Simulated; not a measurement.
`C=N[CH2][GeH3]` + `N=C(N)[SiH3]` → `N=[C](N)[GeH3]` + `C=NC[SiH3]`  (redistribution)

Calculated with an electronic-structure code (gas phase, PBE0-D4/def2-TZVP geometries, no zero-point term in ΔE). CCSD(T)/CBS adds triple-zeta CCSD(T) − MP2 to the extrapolated MP2 energy (def2 sets, frozen cores). Functionals use def2-TZVPP. B3LYP here is the variant with VWN-RPA as its local correlation; programs differ in this. For Ge outer-core shells are correlated without core-valence functions, which leaves a few kJ/mol of doubt a bond. Scalar relativity is left out up to krypton. One conformer a species, not always the lowest.

`C=N[CH2][GeH3]`:

Cartesian coordinates in Å:
```
C -0.549 1.046 1.653
N -0.732 -0.027 1.019
C 0.375 -0.609 0.323
Ge 0.078 -0.443 -1.623
H -1.389 1.511 2.166
H 0.427 1.546 1.721
H 0.416 -1.680 0.539
H 1.347 -0.160 0.577
H 0.011 1.049 -1.989
H -1.236 -1.133 -2.017
H 1.253 -1.101 -2.369
```

`N=C(N)[SiH3]`:

Cartesian coordinates in Å:
```
N 1.342 0.872 0.560
C 0.293 0.411 -0.001
N -0.500 1.046 -0.917
Si -0.231 -1.307 0.611
H 1.584 1.811 0.231
H -0.181 1.907 -1.335
H -1.174 0.518 -1.442
H -0.763 -1.196 1.991
H -1.307 -1.844 -0.272
H 0.936 -2.218 0.575
```

`N=[C](N)[GeH3]`:

Cartesian coordinates in Å:
```
N 1.390 -0.922 0.462
C 0.331 -0.223 0.373
N -0.409 0.296 1.400
Ge -0.236 0.242 -1.460
H 1.652 -1.110 1.434
H -0.225 -0.020 2.340
H -1.340 0.628 1.221
H -0.181 -1.012 -2.333
H 0.695 1.328 -2.014
H -1.678 0.794 -1.424
```

`C=NC[SiH3]`:

```xyz
11

C     1.375   -0.043    1.473
N     0.992   -0.607    0.414
C     0.397    0.195   -0.617
Si   -1.445   -0.216   -0.756
H     1.804   -0.646    2.272
H     1.302    1.041    1.638
H     0.854   -0.063   -1.579
H     0.521    1.280   -0.461
H    -2.127    0.126    0.520
H    -1.636   -1.659   -1.047
H    -2.037    0.592   -1.857
```

```tsv
level	ΔE (kcal/mol)
r2SCAN-D4	-0.3
B3LYP-D4	-0.1
ωB97X-V	-0.3
MP2/def2-TZVPP	-0.1
SCS-MP2/def2-TZVPP	-0.1
MP2/def2-QZVPP	0.0
MP2/CBS(def2)	0.1
CCSD/CBS(def2)	0.1
```

(1) What does CCSD(T)/CBS give? (Best estimate.)

Largest T1 diagnostic among the species: 0.014.

## Answers

(1) Computed: +0.1 kcal/mol. The listed levels differ from it by -0.4, -0.2, -0.4, -0.2, -0.2, -0.1, 0.0, 0.0 kcal/mol.

CCSD(T)/CBS has its own doubt, a few kJ/mol and more with outer-core shells, so smaller differences from it don't rank the levels.

Wall-clock times of runs on species here (10 to 11 atoms): PBE0-D4/def2-TZVPP single point (4 runs), 2.6 to 6 s each on 2 to 4 threads; B3LYP-D4/def2-TZVPP single point (4 runs), 3.9 to 9 s each on 2 to 4 threads; wB97X-V/def2-TZVPP single point (4 runs), 7 to 16 s each on 2 to 4 threads; MP2/def2-QZVPP single point (4 runs), 20 to 41 s each on 2 to 4 threads; CCSD(T)/def2-TZVPP single point (4 runs), 2 to 7.4 min each on 2 to 4 threads; PBE0-D4/def2-TZVP vibrational analysis (2 runs), 3.3 to 4.4 min each on 2 threads. They ran on Arm Neoverse N1 or Arm Neoverse V1. The hosts were shared with other jobs. The program was a development build.
